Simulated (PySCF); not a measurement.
An unknown is described by computed data only.

Formula: C5H13PSSi.

- UV, first state: lowest singlet excitation: 5.54 eV (224 nm, f = 0.000) [TDDFT CAM-B3LYP/def2-SVPD]
- NMR, other nuclei: isotropic shieldings of nuclei other than C and H, by class: 427 (1 Si), 373 (1 P), 493 (1 S) ppm [GIAO B97-2/pcSseg-1]
- Triplet: lowest triplet excitation (Tamm–Dancoff): 5.11 eV [TDA CAM-B3LYP/def2-SVPD]
- Polarisability: 131.2 au [CAM-B3LYP/def2-SVPD]
- 13C NMR: chemical shifts (computed TMS as zero) by class: 34.2 (2 C), 33.0 (2 C), 10.2 (1 C) ppm [GIAO B97-2/pcSseg-1]
- Dipole: 1.15 D [CAM-B3LYP/def2-SVPD]
- Rotational structure: rotational constants A, B, C: 2.803, 0.607, 0.535 GHz [PBE0-D3(BJ)/def2-SVP]
- Valence photoelectron: vertical ionisation energy: 8.45 eV [ΔSCF CAM-B3LYP/def2-SVPD]

Gas-phase values; electronic properties from PySCF, density fitting. Levels stand in brackets. One conformer (not necessarily the lowest) at the PBE0-D3(BJ)/def2-SVP geometry, without solvent, vibrations or thermal averaging. NMR classes are plain means over equivalent atoms (diastereotopic ones count apart unless rotation or inversion swaps them), as if these changed places fast.

Problem. Give a SMILES that accounts for the data.

Solution. Numbering: `[SiH3:1][CH2:2][P:3]1[CH2:4][CH2:5][S:6][CH2:7][CH2:8]1`. 5 carbons fall into 3 classes; from least to most shielded: ring sp3 carbon bound to phosphorus [C4/C8] (34.2 ppm, 2 C, up to 3.3 ppm apart in this geometry), ring sp3 carbon bound to sulfur [C5/C7] (33.0 ppm, 2 C), chain sp3 carbon bound to silicon [C2] (10.2 ppm). The other shieldings belong to: 427 ppm, SiH3 silicon [Si1]; 373 ppm, phosphine phosphorus [P3]; 493 ppm, sulfide sulfur [S6]. The first electron is taken from the HOMO, whose largest Löwdin shares are 0.59 on the sulfide sulfur, 0.09 on the phosphine phosphorus and 0.07 on each of 2 atoms of one kind (sp3 carbon bound to sulfur). The optimised geometry has point group C1 and is an asymmetric top. Structure: `[SiH3]CP1CCSCC1`. The assignments are read from this structure; whether some other isomer fits the data as well wasn't checked.

Wall times with 21 atoms in the input: B97-2/pcSseg-1 NMR shielding, 40 s; PBE0-D3(BJ)/def2-SVP geometry optimisation, 1.7 min; TDDFT CAM-B3LYP/def2-SVPD, 5.4 min. They ran on one thread of Arm Neoverse V1. This isn't a like-for-like benchmark. The hosts were shared with other jobs.
